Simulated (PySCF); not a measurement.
**GeH3ClO2**

GeH3ClO2 is a small molecule, neutral, singlet. The structure, one conformer, was relaxed in the gas phase by PBE0-D3(BJ)/def2-SVP. No frequency run checks that it is a minimum.

SMILES: [OH][GeH]([OH])[Cl]

```csv
atom,x (Å),y (Å),z (Å)
Ge1,0.315,-0.038,-0.469
O2,0.288,1.376,0.566
O3,-0.144,-1.438,0.498
Cl4,-1.179,0.118,-2.028
H5,1.706,-0.120,-1.082
H6,-0.531,1.457,1.069
H7,-0.760,-2.020,0.036
```

Shieldings: GIAO PBE0/pcSseg-2. Shifts are against computed references at the same level: H TMS (σ 31.24 ppm). Core levels by delta-SCF with SCAN, pcX-2 on the ionised atom and pcseg-1 elsewhere, spin-free X2C (2p3/2 is the spin-free 2p value less a third of a first-order spin-orbit splitting); from the vacuum level, for chosen atoms.

Give the NMR and core-level values of the distinct atoms.


```tsv
atoms	bonded to	σ (ppm)	δ (ppm)	core level (eV)
Ge1	1 Cl + 2 O + 1 H	1310.1	-	-
O2	1 Ge + 1 H	258.2	-	1s 538.78
O3	1 Ge + 1 H	252.4	-	1s 538.74
Cl4	1 Ge	857.8	-	2p3/2 205.92
H5	1 Ge	25.20	6.04	-
H6	1 O	29.56	1.68	-
H7	1 O	29.85	1.39	-
```

Values are those of this one static structure; atoms that internal rotation interchanges would show their mean in an NMR spectrum.

By CAM-B3LYP/def2-SVPD (TDDFT singlets, Tamm-Dancoff triplets, ionisation by delta-SCF), where does absorption start, and what does vertical ionisation take?

The lowest singlet lies at 7.55 eV (f 0.024), the strongest of the first 6 at 7.80 eV (f 0.101), the lowest triplet at 6.99 eV; vertical ionisation takes 11.84 eV.

Shieldings and excitations lack spin-orbit coupling, which matters at and next to atoms heavier than Zn.

Timing: 3 timed runs behind this (inputs of 7 atoms) took 25 s to 2.4 min of wall time each, on one thread of Arm Neoverse N1. For example: PBE0/pcSseg-2 NMR shielding, 37 s; TDDFT CAM-B3LYP/def2-SVPD, 2.4 min. This isn't a like-for-like benchmark. The hosts were shared, so the times are rough.
